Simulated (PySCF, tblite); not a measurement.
Isomers of C7H17OP, one GFN2-xTB conformer each. Single-point energies are computed at PBE0/pcSseg-1 (PySCF, gas phase, no added dispersion term), electronic only.

```csv
SMILES,GFN2-xTB relative energy (kcal/mol)
CC(C)(C)CP(C)(C)=O,0.9
CCC[P@H](=O)C(C)(C)C,0.0
COCCP(C)C(C)C,51.5
CCC[P@@H](=O)CC(C)C,1.7
CCCCP(CC)CO,51.0
```

Conformers: `[CH3:1][C:2]([CH3:3])([CH3:4])[CH2:5][P:6]([CH3:7])([CH3:8])=[O:9]` with C2–C5–P6–C7 93°; `[CH3:1][CH2:2][CH2:3][P@H:4](=[O:5])[C:6]([CH3:7])([CH3:8])[CH3:9]` with C1–C2–C3–P4 -64°, C2–C3–P4–O5 -42°; `[CH3:1][O:2][CH2:3][CH2:4][P:5]([CH3:6])[CH:7]([CH3:8])[CH3:9]` with C1–O2–C3–C4 171°, O2–C3–C4–P5 -41°, C3–C4–P5–C6 99°, C4–P5–C7–C8 -159°; `[CH3:1][CH2:2][CH2:3][P@@H:4](=[O:5])[CH2:6][CH:7]([CH3:8])[CH3:9]` with C1–C2–C3–P4 62°, C2–C3–P4–O5 45°, C3–P4–C6–C7 -170°, P4–C6–C7–C8 -60°; `[CH3:1][CH2:2][CH2:3][CH2:4][P:5]([CH2:6][CH3:7])[CH2:8][OH:9]` with C1–C2–C3–C4 180°, C2–C3–C4–P5 -175°, C3–C4–P5–C6 -176°, C4–P5–C6–C7 -81°, C4–P5–C8–O9 -167°.

Task: What does PBE0/pcSseg-1 give for the same structures?

Result: 
```csv
SMILES,PBE0/pcSseg-1 E (Eh),PBE0/pcSseg-1 (kcal/mol),GFN2-xTB (kcal/mol),point group
CC(C)(C)CP(C)(C)=O,-692.99292,0.0,0.9,C1
CCC[P@H](=O)C(C)(C)C,-692.97460,11.5,0.0,C1
CCC[P@@H](=O)CC(C)C,-692.97371,12.1,1.7,C1
CCCCP(CC)CO,-692.94147,32.3,51.0,C1
COCCP(C)C(C)C,-692.93108,38.8,51.5,C1
```

GFN2-xTB puts CCC[P@H](=O)C(C)(C)C lowest instead; measured from each level's own lowest isomer, the values differ by up to 18.7 kcal/mol (CCCCP(CC)CO: 51.0 against 32.3). As drawn, the lowest has a P=O bond and a quaternary carbon, which the highest lacks. Neighbours under 2.5 kcal/mol apart (CCC[P@H](=O)C(C)(C)C and CCC[P@@H](=O)CC(C)C) can change places with a better method, another conformer or zero-point energy.

Task: Which frontier levels, dipoles and rotational constants go with these structures?

Result: 
| SMILES | HOMO (eV, PBE0/pcSseg-1) | LUMO (eV) | dipole (D) | A, B, C (MHz) |
| --- | --- | --- | --- | --- |
| CC(C)(C)CP(C)(C)=O | -7.35 | 0.87 | 3.75 | 2152, 878.5, 857.1 |
| CCC[P@H](=O)C(C)(C)C | -7.42 | 1.06 | 3.65 | 2386, 828.0, 772.5 |
| CCC[P@@H](=O)CC(C)C | -7.55 | 1.07 | 3.49 | 3240, 620.4, 588.7 |
| CCCCP(CC)CO | -6.60 | 0.78 | 1.33 | 1858, 615.5, 490.7 |
| COCCP(C)C(C)C | -6.15 | 1.36 | 1.54 | 2614, 715.5, 631.4 |

Task: What happens when harmonic zero-point energies from GFN2-xTB frequencies are added?

Result: 
```json
{"SMILES": "CC(C)(C)CP(C)(C)=O", "ZPE (kcal/mol)": "142.2", "electronic (kcal/mol)": "0.0", "with ZPE (kcal/mol)": "0.0"}
{"SMILES": "CCC[P@H](=O)C(C)(C)C", "ZPE (kcal/mol)": "142.5", "electronic (kcal/mol)": "11.5", "with ZPE (kcal/mol)": "11.7"}
{"SMILES": "CCC[P@@H](=O)CC(C)C", "ZPE (kcal/mol)": "142.9", "electronic (kcal/mol)": "12.1", "with ZPE (kcal/mol)": "12.7"}
{"SMILES": "CCCCP(CC)CO", "ZPE (kcal/mol)": "142.9", "electronic (kcal/mol)": "32.3", "with ZPE (kcal/mol)": "32.9"}
{"SMILES": "COCCP(C)C(C)C", "ZPE (kcal/mol)": "142.2", "electronic (kcal/mol)": "38.8", "with ZPE (kcal/mol)": "38.7"}
```

The zero-point energies span 0.7 kcal/mol. The order is unchanged.

Wall time of the runs with 26 atoms in the input, where recorded: PBE0/pcSseg-1 NMR shielding in PySCF (5 runs), 56 s to 2.7 min each. They ran on one thread of Arm Neoverse V1 or Arm Neoverse V2 (where recorded). The times give a sense of scale. Some hosts were shared with other jobs, which can slow a run.
